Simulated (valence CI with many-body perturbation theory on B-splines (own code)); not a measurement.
**E1 transitions of Ac⁵⁷⁺**

Calculated by valence CI with perturbative core correlation (CI+MBPT): four valence electrons over a frozen Dirac-Fock core [Ar] 3d10, radial functions for each j: 11 s, 11 p, 10 d, 8 f, 5 g, 2 h, with the one-electron correlation potential Σ1 (screened to all orders), the two-electron term Σ2, the three-electron term Σ3, Breit, model QED; selected single and double excitations, second order for the rest, scaled by the run's own slope (own B-spline code, finite nucleus).

No measured spectrum was set against this ion. As an estimate, large intervals hold to a few tenths of a per cent, small ones and those within an open d or f shell to about a per cent. Among the levels kept, up to 450 cm⁻¹ of a level comes from second order outside the variational space, and about a tenth of that is noise between levels of different J, which matters for small intervals.

Lines 51 to 100 of 580 in falling wavelength, among levels below 9774.1 × 10³ cm⁻¹, chosen from the strongest by gf and those to the six lowest levels. Wavelengths and rates use the calculated energies. Electric multipoles are in the length gauge, E1 and E2 with the static RPA response of the core. Weak lines are less certain than strong ones. Lines between different terms over intervals too small for the method are left out, as are lines whose strength nearly cancels. Where a level lies close to another of its J and parity, the split of strength between their lines is uncertain. The highest levels of a list are the least certain.

Levels are named by their leading jj configuration (3d3/2^4 stands for four electrons in 3d with j = 3/2), which in mixed levels can hold well under half, so a name can repeat and another be missing. Letters in brackets count levels of one name in rising energy.

```csv
λ vac (nm),Upper,Lower,A (s⁻¹),S (a.u.)
8.484,(4s 4p1/2 4p3/2 4d5/2) J=3 [d],(4s^2 4p3/2 4d5/2) J=3,3.25e+10,6.86e-02
8.446,(4s 4p1/2 4p3/2 4f7/2) J=4 [c],(4s^2 4p3/2 4f7/2) J=3,1.79e+10,4.80e-02
8.443,(4s 4p1/2 4p3/2 4f7/2) J=3 [d],(4s^2 4p3/2 4f5/2) J=4,4.19e+10,8.71e-02
8.392,(4s 4p1/2 4p3/2 4f7/2) J=5 [c],(4s^2 4p3/2 4f7/2) J=5,3.32e+10,1.06e-01
8.361,(4s 4p1/2 4p3/2 4d5/2) J=4 [b],(4s^2 4p3/2 4d5/2) J=4,1.77e+10,4.60e-02
8.343,(4p1/2^2 4p3/2 4d5/2) J=2,(4s 4p1/2 4p3/2 4d5/2) J=3 [b],3.55e+10,5.09e-02
8.332,(4s 4p1/2 4p3/2 4d5/2) J=2 [d],(4s^2 4p3/2 4d5/2) J=3,4.36e+10,6.22e-02
8.326,(4s 4p1/2 4p3/2 4f7/2) J=4 [d],(4s^2 4p3/2 4f7/2) J=5,4.34e+10,1.11e-01
8.303,(4p1/2^2 4p3/2 4d5/2) J=3,(4s 4p1/2 4p3/2 4d5/2) J=4 [c],3.91e+10,7.74e-02
8.224,(4s 4p1/2 4p3/2 4f7/2) J=3 [c],(4s^2 4p3/2 4f7/2) J=4,3.72e+10,7.15e-02
8.208,(4s 4p1/2^2 4p3/2) J=1,(4s^2 4p1/2 4p3/2) J=2,6.95e+10,5.69e-02
8.111,(4p1/2 4p3/2^3) J=1,(4s 4p3/2^3) J=2,6.88e+10,5.43e-02
8.074,(4s 4p1/2 4p3/2^2) J=2 [b],(4s^2 4p3/2^2) J=2,4.05e+10,5.26e-02
8.070,(4p1/2 4p3/2^3) J=2,(4s 4p3/2^3) J=2,4.05e+10,5.25e-02
8.033,(4p1/2^2 4p3/2 4d5/2) J=2,(4s 4p1/2 4p3/2 4d5/2) J=3 [a],4.54e+10,5.80e-02
8.021,(4s 4p1/2 4p3/2 4d5/2) J=3 [c],(4s^2 4p3/2 4d5/2) J=4,4.27e+10,7.62e-02
7.946,(4p1/2^2 4p3/2^2) J=2,(4s 4p1/2 4p3/2^2) J=3,8.92e+10,1.10e-01
7.919,(4s 4p1/2 4p3/2 4d5/2) J=4 [c],(4s^2 4p3/2 4d5/2) J=4,2.00e+10,4.41e-02
7.919,(4s 4p1/2^2 4p3/2) J=1,(4s^2 4p1/2 4p3/2) J=1,1.97e+10,1.45e-02
7.913,(4p1/2^2 4p3/2 4d5/2) J=4,(4s 4p1/2 4p3/2 4d5/2) J=5,8.86e+10,1.95e-01
7.873,(4s 4p1/2 4p3/2 4d3/2) J=2 [d],(4s^2 4p3/2 4d3/2) J=3,5.10e+10,6.15e-02
7.868,(4p1/2^2 4p3/2 4d5/2) J=3,(4s 4p1/2 4p3/2 4d5/2) J=4 [b],4.24e+10,7.14e-02
7.799,(4p1/2^2 4p3/2 4d3/2) J=3,(4s 4p1/2 4p3/2 4d3/2) J=4,1.00e+11,1.65e-01
7.730,(4p1/2^2 4p3/2 4d3/2) J=2,(4s 4p1/2 4p3/2 4d3/2) J=3 [a],6.92e+10,7.89e-02
7.289,(4p1/2^2 4p3/2 4d5/2) J=4,(4s 4p1/2 4p3/2 4d5/2) J=4 [a],3.54e+10,6.08e-02
7.211,(4p1/2^2 4p3/2 4d3/2) J=1,(4s 4p1/2 4p3/2 4d3/2) J=2 [a],6.17e+10,3.43e-02
6.539,(4s 4p1/2^2 4d3/2) J=1,(4s 4p1/2^2 4p3/2) J=1,4.03e+10,1.67e-02
6.368,(4s 4p1/2^2 4d3/2) J=2,(4s 4p1/2^2 4p3/2) J=1,4.98e+09,3.18e-03
6.156,(4s^2 4p1/2 4d3/2) J=2,(4s^2 4p1/2 4p3/2) J=2,3.25e+10,1.87e-02
6.133,(4s 4p1/2 4d3/2 4d5/2) J=4 [b],(4s 4p1/2 4p3/2 4d5/2) J=4 [b],3.57e+10,3.66e-02
5.992,(4s^2 4p1/2 4d3/2) J=2,(4s^2 4p1/2 4p3/2) J=1,2.35e+09,1.25e-03
5.946,(4s 4p1/2^2 4d3/2) J=1,(4s 4p1/2^2 4p3/2) J=2,1.22e+10,3.80e-03
5.831,(4s 4p1/2^2 4d5/2) J=2,(4s^2 4p1/2 4d3/2) J=2,1.91e+09,9.37e-04
5.804,(4s 4p1/2^2 4d3/2) J=2,(4s 4p1/2^2 4p3/2) J=2,4.79e+10,2.31e-02
5.749,(4s 4p1/2 4d3/2 4d5/2) J=5,(4s 4p1/2 4p3/2 4d5/2) J=5,5.18e+10,5.35e-02
5.350,(4s^2 4p1/2 4d3/2) J=1,(4s^2 4p1/2 4p3/2) J=1,2.52e+10,5.71e-03
5.247,(4s 4p1/2 4p3/2 4f7/2) J=4 [b],(4s 4p1/2 4p3/2 4d5/2) J=4 [b],5.63e+10,3.61e-02
5.234,(4s^2 4p3/2 4f7/2) J=2,(4s^2 4p3/2 4d5/2) J=1,1.19e+11,4.20e-02
5.220,(4s 4p1/2 4p3/2 4f7/2) J=2 [a],(4s 4p1/2 4p3/2 4d5/2) J=1 [a],1.18e+11,4.16e-02
5.181,(4s 4p1/2 4p3/2 4f7/2) J=2 [b],(4s 4p1/2 4p3/2 4d5/2) J=1 [b],1.04e+11,3.56e-02
5.179,(4s 4p1/2 4p3/2 4f7/2) J=4 [b],(4s 4p1/2 4p3/2 4d5/2) J=3 [b],4.84e+10,2.99e-02
5.176,(4s 4p1/2 4p3/2 4f7/2) J=5 [b],(4s 4p1/2 4p3/2 4d5/2) J=4 [b],3.40e+10,2.56e-02
5.156,(4s 4p1/2^2 4f7/2) J=3,(4s 4p1/2^2 4d5/2) J=2,2.98e+11,1.41e-01
5.155,(4s 4p1/2 4p3/2 4f7/2) J=3 [e],(4s 4p1/2 4p3/2 4d5/2) J=2 [c],5.60e+10,2.65e-02
5.115,(4s 4p1/2 4p3/2 4f7/2) J=3 [b],(4s 4p1/2 4p3/2 4d5/2) J=2 [b],1.57e+11,7.27e-02
5.089,(4s^2 4p1/2 4f7/2) J=4,(4s^2 4p1/2 4d5/2) J=3,2.96e+11,1.73e-01
5.073,(4s 4p1/2 4p3/2 4f7/2) J=3 [a],(4s 4p1/2 4p3/2 4d5/2) J=2 [a],1.82e+11,8.19e-02
5.069,(4s^2 4p1/2 4f7/2) J=3,(4s^2 4p1/2 4d5/2) J=2,3.58e+11,1.61e-01
5.064,(4s 4p1/2 4p3/2 4f7/2) J=4 [c],(4s 4p1/2 4p3/2 4d5/2) J=4 [c],6.94e+10,4.00e-02
5.058,(4s 4p1/2 4p3/2 4f7/2) J=4 [b],(4s 4p1/2 4p3/2 4d5/2) J=3 [a],5.46e+10,3.14e-02
```

The run behind this took 2.3 min of wall time on one thread of Arm Neoverse V2. The host was shared with other jobs, which can slow a run.
